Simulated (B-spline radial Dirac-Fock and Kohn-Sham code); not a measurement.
Model: one-electron (LDA, Dirac) transition rates at Dirac-Fock energies. Program: an atomic code on a B-spline grid. Free neutral atoms.

Q: Order these holes by fluorescence yield, smallest first.
A. Ba M4 (3d3/2)
B. Cu L2 (2p1/2)
C. Tb M5 (3d5/2)
D. Po L2 (2p1/2)
E. Nd M5 (3d5/2)

A: A (0.000556), E (0.00303), C (0.00818), B (0.00972), D (0.413).

Values without a named source are computed, but for edge energies of neutral atoms, which are taken from tables.
